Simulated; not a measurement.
All-electron atom: the actinium ion Ac2+ in [Rn] 7s1 (the NIST ground configuration).

Method: Dirac Kohn-Sham, LDA (Slater exchange, Perdew-Wang correlation), spin-unpolarised, spherical densities, point nucleus; computed with a radial shooting solver on a logarithmic mesh with Libxc functionals.

Energy parts (hartree):
part                       energy
total                 -25772.2616
kinetic                31076.5797
electron-nucleus      -66053.1871
Hartree                 9641.2019
exchange-correlation    -436.8562

Orbitals (lengths in bohr, moments of r in powers of bohr; r(max) is where P^2 peaks):
| orbital | occ. | eigenvalue (hartree) | r(max) |
|---|---|---|---|
| 1s1/2 | 2 | -3925.754 | 0.008608 |
| 2s1/2 | 2 | -724.4140 | 0.05103 |
| 2p1/2 | 2 | -697.8411 | 0.03672 |
| 2p3/2 | 4 | -578.4774 | 0.04528 |
| 3s1/2 | 2 | -180.9797 | 0.1439 |
| 3p1/2 | 2 | -168.9170 | 0.1334 |
| 3p3/2 | 4 | -141.6648 | 0.1505 |
| 3d3/2 | 4 | -122.3129 | 0.1160 |
| 3d5/2 | 6 | -116.6893 | 0.1206 |
| 4s1/2 | 2 | -45.31681 | 0.3209 |
| 4p1/2 | 2 | -39.94659 | 0.3172 |
| 4p3/2 | 4 | -32.95571 | 0.3510 |
| 4d3/2 | 4 | -24.32912 | 0.3394 |
| 4d5/2 | 6 | -23.03356 | 0.3492 |
| 4f5/2 | 6 | -11.71659 | 0.2995 |
| 4f7/2 | 8 | -11.39024 | 0.3039 |
| 5s1/2 | 2 | -10.13829 | 0.6744 |
| 5p1/2 | 2 | -8.11330 | 0.6970 |
| 5p3/2 | 4 | -6.53388 | 0.7698 |
| 5d3/2 | 4 | -3.58796 | 0.8441 |
| 5d5/2 | 6 | -3.35978 | 0.8691 |
| 6s1/2 | 2 | -2.00652 | 1.460 |
| 6p1/2 | 2 | -1.43896 | 1.604 |
| 6p3/2 | 4 | -1.18163 | 1.797 |
| 7s1/2 | 1 | -0.54897 | 3.391 |

The highest occupied level is 7s1/2 at -14.938 eV. The density falls to 0.001 e/bohr^3 at r = 4.53 bohr. Summed over all electrons, <r^2> = 67.65 bohr^2, which gives a Langevin (diamagnetic) susceptibility term of -53.6 x 10^-6 cm^3/mol. For comparison, the ionisation energy in NIST's Atomic Spectra Database is 17.44 eV (semi-empirical). In exact Kohn-Sham theory the highest level is minus the ionisation energy, but local and semilocal functionals leave it too shallow, through self-interaction and a potential that decays too fast; potentials with the right tail come closer.

Beside tabulated values, note that spin-unpolarised runs miss the spin-polarisation part of the exchange energy of open shells.

Cost: the run behind this took 0.16 s of wall time on one thread (processor not recorded).
